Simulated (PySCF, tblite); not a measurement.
Isomers of C6H5N2O (doublet state), one GFN2-xTB conformer each. Single-point energies are computed at B3LYP/pcH-1 (PySCF, gas phase, no added dispersion term), electronic only. GFN2-xTB treats the open shell by occupation alone, and not every SCF solution was tested for stability.

Question: Rank them by B3LYP/pcH-1 energy, lowest first (kJ/mol).
A. `[H]/[C:1]=[N:2]\[C@@H:3]1[CH:4]=[CH:5][C@@H:6]([C:7]#[N:8])[O:9]1` (doublet state) with C1–N2–C3–C4 119°
B. `[H]/[N:9]=[CH:8]\[C:7]1=[CH:6][O:5][CH2:4][C:3]1[C:2]#[N:1]` (doublet state) with C6–C7–C8–N9 0°
C. `[N:1]#[C:2][CH:3][C@@H:4]([CH:5]=[O:6])[CH2:7][C:8]#[N:9]` (doublet state) with C2–C3–C4–C5 -87°, C3–C4–C5–O6 -91°, C3–C4–C7–C8 -173°
D. `[N:1]#[C:2]/[CH:3]=[C:4](\[CH:5][OH:6])[CH2:7][C:8]#[N:9]` (doublet state) with C3–C4–C5–O6 180°, C4–C5–O6–H 179°, C3–C4–C7–C8 64°
E. `[CH2:1]=[N:2][C@@H:3]1[CH:4]=[CH:5][C:6]([C:7]#[N:8])[O:9]1` (doublet state) with C1–N2–C3–C4 117°

Answer: D (0.0), B (34.7), C (41.4), E (61.6), A (191.4).

As drawn, the lowest has an O–H bond, which the highest lacks. Neighbours under 21 kJ/mol apart ([H]/N=C\C1=COC[C]1C#N and N#C[CH][C@@H](C=O)CC#N; N#C[CH][C@@H](C=O)CC#N and C=N[C@@H]1C=C[C](C#N)O1) can change places with a better method, another conformer or zero-point energy. GFN2-xTB itself gives, in the same order: 58.2, 0.0, 113.2, 10.9, 153.9. GFN2-xTB puts [H]/N=C\C1=COC[C]1C#N lowest instead; measured from each level's own lowest isomer, the values differ by up to 71.8 kJ/mol (N#C[CH][C@@H](C=O)CC#N: 113.2 against 41.4).

What happens when harmonic zero-point energies from GFN2-xTB frequencies are added?

```csv
SMILES,ZPE (kJ/mol),electronic (kJ/mol),with ZPE (kJ/mol)
N#C/C=C(\[CH]O)CC#N,249.9,0.0,0.0
[H]/N=C\C1=COC[C]1C#N,255.4,34.7,40.2
N#C[CH][C@@H](C=O)CC#N,247.9,41.4,39.4
C=N[C@@H]1C=C[C](C#N)O1,252.6,61.6,64.4
[H]/[C]=N\[C@@H]1C=C[C@@H](C#N)O1,248.6,191.4,190.1
```

The zero-point energies span 7.5 kJ/mol. The lowest isomer stays, but the order above it changes.

Wall-clock times with 14 atoms in the input: PySCF (5 runs), 67 s to 2.7 min each. They ran on one thread of various AMD EPYC and Arm Neoverse processors. The times give a sense of scale. The hosts were shared with other jobs.
